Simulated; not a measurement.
Fm I, 100 electrons, occupied as [Xe] 4f14 5d10 5f12 6s1.75 6p6 7s2 7p0.25 (fractional occupations, a model configuration).

All-electron calculation, scalar-relativistic Kohn-Sham, LDA (Slater exchange, VWN5 correlation), spin-polarised, spherical densities, point nucleus; open shells are filled with parallel spins first (spin-orbit coupling, left out, can overturn this in heavy ions). Program: a radial shooting solver on a logarithmic mesh with Libxc functionals.

Energy parts (Ry):
part                        energy
total                  -69432.7612
kinetic                 85303.2889
electron-nucleus      -179187.3523
Hartree                 25520.0071
exchange-correlation    -1068.7048

Orbitals (lengths in bohr, moments of r in powers of bohr; r(max) is where P^2 peaks; r(90%) holds 90 % of the orbital's charge):
[
 {"orbital": "1s up", "occ.": "1", "eigenvalue (Ry)": "-10502.34", "r(90%)": "0.0224", "<1/r>": "144.9", "r(max)": "0.006893", "<r^2>": "0.0002040"},
 {"orbital": "1s down", "occ.": "1", "eigenvalue (Ry)": "-10502.34", "r(90%)": "0.0224", "<1/r>": "144.9", "r(max)": "0.006893", "<r^2>": "0.0002040"},
 {"orbital": "2s up", "occ.": "1", "eigenvalue (Ry)": "-2029.419", "r(90%)": "0.0788", "<1/r>": "34.14", "r(max)": "0.04217", "<r^2>": "0.003016"},
 {"orbital": "2s down", "occ.": "1", "eigenvalue (Ry)": "-2029.417", "r(90%)": "0.0788", "<1/r>": "34.14", "r(max)": "0.04217", "<r^2>": "0.003016"},
 {"orbital": "2p up", "occ.": "3", "eigenvalue (Ry)": "-1627.330", "r(90%)": "0.0789", "<1/r>": "26.91", "r(max)": "0.03709", "<r^2>": "0.002846"},
 {"orbital": "2p down", "occ.": "3", "eigenvalue (Ry)": "-1627.328", "r(90%)": "0.0789", "<1/r>": "26.91", "r(max)": "0.03709", "<r^2>": "0.002846"},
 {"orbital": "3s up", "occ.": "1", "eigenvalue (Ry)": "-525.6117", "r(90%)": "0.191", "<1/r>": "12.45", "r(max)": "0.1202", "<r^2>": "0.01939"},
 {"orbital": "3s down", "occ.": "1", "eigenvalue (Ry)": "-525.5904", "r(90%)": "0.191", "<1/r>": "12.45", "r(max)": "0.1202", "<r^2>": "0.01939"},
 {"orbital": "3p up", "occ.": "3", "eigenvalue (Ry)": "-416.2730", "r(90%)": "0.204", "<1/r>": "10.45", "r(max)": "0.1254", "<r^2>": "0.02163"},
 {"orbital": "3p down", "occ.": "3", "eigenvalue (Ry)": "-416.2505", "r(90%)": "0.204", "<1/r>": "10.45", "r(max)": "0.1254", "<r^2>": "0.02163"},
 {"orbital": "3d up", "occ.": "5", "eigenvalue (Ry)": "-334.2758", "r(90%)": "0.193", "<1/r>": "9.591", "r(max)": "0.1029", "<r^2>": "0.01815"},
 {"orbital": "3d down", "occ.": "5", "eigenvalue (Ry)": "-334.2573", "r(90%)": "0.193", "<1/r>": "9.592", "r(max)": "0.1029", "<r^2>": "0.01815"},
 {"orbital": "4s up", "occ.": "1", "eigenvalue (Ry)": "-140.1376", "r(90%)": "0.399", "<1/r>": "5.453", "r(max)": "0.2666", "<r^2>": "0.08794"},
 {"orbital": "4s down", "occ.": "1", "eigenvalue (Ry)": "-140.1210", "r(90%)": "0.399", "<1/r>": "5.453", "r(max)": "0.2666", "<r^2>": "0.08794"},
 {"orbital": "4p up", "occ.": "3", "eigenvalue (Ry)": "-104.6031", "r(90%)": "0.440", "<1/r>": "4.663", "r(max)": "0.2896", "<r^2>": "0.1056"},
 {"orbital": "4p down", "occ.": "3", "eigenvalue (Ry)": "-104.5875", "r(90%)": "0.440", "<1/r>": "4.663", "r(max)": "0.2896", "<r^2>": "0.1055"},
 {"orbital": "4d up", "occ.": "5", "eigenvalue (Ry)": "-73.39035", "r(90%)": "0.465", "<1/r>": "4.206", "r(max)": "0.2921", "<r^2>": "0.1141"},
 {"orbital": "4d down", "occ.": "5", "eigenvalue (Ry)": "-73.37318", "r(90%)": "0.465", "<1/r>": "4.207", "r(max)": "0.2921", "<r^2>": "0.1141"},
 {"orbital": "4f up", "occ.": "7", "eigenvalue (Ry)": "-41.79906", "r(90%)": "0.468", "<1/r>": "3.869", "r(max)": "0.2494", "<r^2>": "0.1079"},
 {"orbital": "4f down", "occ.": "7", "eigenvalue (Ry)": "-41.77605", "r(90%)": "0.467", "<1/r>": "3.869", "r(max)": "0.2494", "<r^2>": "0.1078"},
 {"orbital": "5s up", "occ.": "1", "eigenvalue (Ry)": "-32.31939", "r(90%)": "0.797", "<1/r>": "2.527", "r(max)": "0.5420", "<r^2>": "0.3579"},
 {"orbital": "5s down", "occ.": "1", "eigenvalue (Ry)": "-32.25451", "r(90%)": "0.797", "<1/r>": "2.529", "r(max)": "0.5418", "<r^2>": "0.3575"},
 {"orbital": "5p up", "occ.": "3", "eigenvalue (Ry)": "-20.90272", "r(90%)": "0.914", "<1/r>": "2.138", "r(max)": "0.6082", "<r^2>": "0.4646"},
 {"orbital": "5p down", "occ.": "3", "eigenvalue (Ry)": "-20.82314", "r(90%)": "0.913", "<1/r>": "2.140", "r(max)": "0.6079", "<r^2>": "0.4640"},
 {"orbital": "5d up", "occ.": "5", "eigenvalue (Ry)": "-10.21000", "r(90%)": "1.08", "<1/r>": "1.795", "r(max)": "0.6783", "<r^2>": "0.6279"},
 {"orbital": "5d down", "occ.": "5", "eigenvalue (Ry)": "-10.11910", "r(90%)": "1.08", "<1/r>": "1.796", "r(max)": "0.6778", "<r^2>": "0.6272"},
 {"orbital": "6s up", "occ.": "1", "eigenvalue (Ry)": "-4.60430", "r(90%)": "1.77", "<1/r>": "1.068", "r(max)": "1.136", "<r^2>": "1.736"},
 {"orbital": "6s down", "occ.": "0.75", "eigenvalue (Ry)": "-4.51917", "r(90%)": "1.78", "<1/r>": "1.064", "r(max)": "1.137", "<r^2>": "1.747"},
 {"orbital": "6p up", "occ.": "3", "eigenvalue (Ry)": "-1.98779", "r(90%)": "2.32", "<1/r>": "0.8110", "r(max)": "1.390", "<r^2>": "2.881"},
 {"orbital": "6p down", "occ.": "3", "eigenvalue (Ry)": "-1.92753", "r(90%)": "2.34", "<1/r>": "0.8047", "r(max)": "1.395", "<r^2>": "2.924"},
 {"orbital": "5f up", "occ.": "7", "eigenvalue (Ry)": "-0.54641", "r(90%)": "1.79", "<1/r>": "1.218", "r(max)": "0.8255", "<r^2>": "1.527"},
 {"orbital": "5f down", "occ.": "5", "eigenvalue (Ry)": "-0.45823", "r(90%)": "1.82", "<1/r>": "1.210", "r(max)": "0.8252", "<r^2>": "1.577"},
 {"orbital": "7s up", "occ.": "1", "eigenvalue (Ry)": "-0.36256", "r(90%)": "5.46", "<1/r>": "0.3398", "r(max)": "3.076", "<r^2>": "15.40"},
 {"orbital": "7s down", "occ.": "1", "eigenvalue (Ry)": "-0.34999", "r(90%)": "5.48", "<1/r>": "0.3378", "r(max)": "3.096", "<r^2>": "15.57"},
 {"orbital": "7p up", "occ.": "0.25", "eigenvalue (Ry)": "-0.09407", "r(90%)": "9.02", "<1/r>": "0.2086", "r(max)": "4.804", "<r^2>": "40.78"},
 {"orbital": "7p down", "occ.": "0", "eigenvalue (Ry)": "-0.08438", "r(90%)": "9.23", "<1/r>": "0.2059", "r(max)": "4.840", "<r^2>": "42.39"}
]

The highest occupied level is 7p up at -1.280 eV. The density falls to 0.001 e/bohr^3 at r = 5.06 bohr. Spin moment in Bohr magnetons: 2.5.

Timing: the calculation behind this took 0.47 s on one thread (processor not recorded).
